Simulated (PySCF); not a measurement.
La(III) with different ligands

Computed with PySCF 2.14.0, TPSS, def2-SVP on the ligands, density fitting, scalar-relativistic core potentials, no spin-orbit coupling, vacuum. The metal has lcecp-1-SVP with ECP46. Each complex is relaxed within the symmetry of a template of the same shape. Distances are means of the shortest metal–ligand contacts, charges and spins Mulliken's; removal energies are rigid, with the ligand's formal charge and no counterpoise, so too large; for an anion taken off a cation in vacuum most of it is the attraction of opposite charges, and multiply charged cations can part far more cheaply with an electron moved from ligand to metal. lcecp potentials hold a fixed number of 4f electrons in the core, out of states, spins and gaps. Ligands: mal malondialdehyde enolate.

```csv
complex,point group,M–first ligand (Å),charge on M (e),removal of one first-named ligand (eV),unstable modes (below −25 cm⁻¹)
La(NO2)3,D3h,2.492,1.27,9.23,not given
La(mal)3,D3,2.439,1.33,8.19,not given
```

Task: What does the calculation give for La(HCOO)3?

Result: point group: D3, M–first ligand (Å): 2.480, charge on M (e): 1.22, removal of one first-named ligand (eV): 9.00, unstable modes (below −25 cm⁻¹): not given.
```xyz
13

La    0.0000    0.0000    0.0000
O     2.2160   -0.1202    1.1077
O     2.2160    0.1202   -1.1077
C     2.8354    0.0000    0.0000
H     3.9479    0.0000    0.0000
O    -1.0039    1.9792    1.1077
O    -1.2121    1.8590   -1.1077
C    -1.4177    2.4556    0.0000
H    -1.9739    3.4190    0.0000
O    -1.2121   -1.8590    1.1077
O    -1.0039   -1.9792   -1.1077
C    -1.4177   -2.4555    0.0000
H    -1.9740   -3.4190    0.0000
```

Moved off a saddle point of the template and relaxed again: La(HCOO)3. One start shape was tried for each, so a minimum needn't be the lowest isomer.

Timing: 9 timed runs behind this (inputs of 10 to 25 atoms) needed 3.3 s to 6.5 min of wall time each (median 47 s), on 4 to 8 threads of Arm Neoverse V1 or Arm Neoverse V2. The hosts were shared with other jobs, which can slow a run.
